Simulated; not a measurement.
Consider the isomerisation: `N=C1OC([SiH3])O1` → `CO[SiH]1OC1=N`.

Isolated molecules relaxed with PBE0-D4/def2-TZVP; ΔE leaves out vibrations. CCSD(T)/CBS adds triple-zeta CCSD(T) − MP2 to the extrapolated MP2 energy (def2 sets, frozen cores). DFT in def2-TZVPP. One conformer a species, not always the lowest.

`N=C1OC([SiH3])O1`:

Cartesian coordinates in Å:
```
N -1.069 -2.535 0.339
C -0.714 -1.351 0.425
O -1.334 -0.235 -0.046
C -0.235 0.519 0.490
Si 0.805 1.416 -0.836
O 0.361 -0.700 0.970
H -0.412 -3.168 0.780
H -0.564 1.145 1.326
H 2.014 1.965 -0.173
H 1.165 0.426 -1.878
H -0.016 2.517 -1.396
```

`CO[SiH]1OC1=N`:

Z-matrix (Å, degrees):
```
C
O 1 1.420
H 1 1.092 2 109.9
H 1 1.094 2 111.5 3 -121.1
H 1 1.090 2 107.9 3 119.1
Si 2 1.610 1 125.5 3 89.5
C 6 1.788 2 124.7 1 12.8
O 6 1.682 2 120.0 1 -44.7
H 6 1.469 2 107.0 1 177.4
N 7 1.244 6 166.9 2 74.1
H 10 1.023 7 111.6 6 -175.3
```

CCSD(T)/CBS gives -1.91 eV.

Problem. Another level gave -1.69 eV. Which?
A. B2PLYP/def2-TZVPP
B. MP2/def2-TZVPP
C. PBE/def2-TZVPP
D. r2SCAN/def2-TZVPP

Solution. C. PBE -1.69, r2SCAN -1.82, B2PLYP -1.92, MP2/def2-TZVPP -1.98 eV.

Largest T1 diagnostic among the species: 0.015.

In def2-TZVPP, CCSD(T) changes the Hartree–Fock value by −0.13 eV (the triples alone add −0.01 eV) and MP2 changes it by −0.28 eV.

CCSD(T)/CBS has its own doubt, a few kJ/mol and more with outer-core shells, so smaller differences from it don't rank the levels.

Wall times of runs on species here (11 atoms): PBE0-D4/def2-TZVPP single point (2 runs), 2.9 to 3.4 s each; PBE0-D4/def2-TZVP relaxation (2 runs), 37 to 72 s each; CCSD(T)/def2-TZVPP single point (2 runs), 3.8 to 4.6 min each. They ran on 4 threads of Arm Neoverse V1 or Arm Neoverse V2. The hosts were shared, and the program was a development build.
